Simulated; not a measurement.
The numbers below are computed, except where a source is named.
Species: the plutonium ion Pu2+. Configuration: [Hg] 5f6 6p5.5 7p0.5 (fractional occupations, a model configuration). Level of theory: Dirac Kohn-Sham, RPBE, spin-unpolarised, spherical densities, finite nucleus; open shells fill j = l - 1/2 first; Fermi nuclear charge, rms radius 5.8948 fm (a radial shooting solver on a logarithmic mesh with Libxc functionals).

Normalised radial functions P(r) = r R(r) (large component), r in bohr:

```
   r/bohr * 5d3/2, o 5f7/2, + 7s1/2 (the largest magnitude, 1.28, reaches the edge; | marks zero, & curves that meet)
0.0006275                             &
0.0008641                             &+
  0.00119                             &+
 0.001639                             &+
 0.002257                             &+
 0.003133                             &+
 0.004314                             &+
 0.005942                             &+
 0.008182                             &+
  0.01127                             &+
  0.01552                             &*
  0.02137                            +o *
  0.02943                            +o  *
  0.04053                           + o     *
  0.05581                             +o       *
  0.07686                             |+o        *
   0.1067                             | + o    *
   0.1469                             *+     o
   0.2023                  *        + |        o
   0.2787              *           +  |       o
   0.3837                          *  | +o
   0.5285                      o      |   +            *
   0.7278             o               +                          *
    1.002          o            +     |                    *
     1.38            o           +    |         *
    1.901                 o           |  *+
    2.639                       o     *           +
    3.634                          o  *            +
    5.004                            o*      +
    6.891                             & +
     9.49                             &
    13.07                             &
```

5d3/2: eigenvalue -125.98 eV, 2 radial nodes at r = 0.149, 0.405 bohr, <r> = 0.829 bohr, 90 % of the charge inside 1.21 bohr. 5f7/2 (empty): eigenvalue -16.436 eV, 1 radial node at r = 0.422 bohr, <r> = 1.39 bohr, 90 % of the charge inside 2.28 bohr. 7s1/2 (empty): eigenvalue -15.440 eV, 6 radial nodes at r = 0.0148, 0.0612, 0.157, 0.344, 0.728, 1.68 bohr, <r> = 3.48 bohr, 90 % of the charge inside 4.96 bohr.

The run behind this took 0.25 s on one thread (processor not recorded).
